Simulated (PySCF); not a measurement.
Level of theory: B3LYP-D3(BJ)/def2-TZVP // B3LYP-D3(BJ)/def2-SVP (PySCF 2.14.0). Gas-phase values, no solvent. B3LYP has the VWN-RPA correlation part, as in Gaussian. Delta-SCF ions had no search for a lower state. 

Reference species (SMILES): `c1csc2cc(C)c([SiH3])cc12` (neutral, multiplicity 1).

```yaml
LUMO: -1.05 eV
vertical ionisation energy (Delta-SCF): 7.88 eV
```

Changed species: `Cc1cc2cc([SiH3])ccc2s1`.

### Question
Predict the effect on the LUMO and vertical ionisation energy (Delta-SCF).

### Answer
the LUMO hardly moves; the vertical ionisation energy (Delta-SCF) stays essentially unchanged.
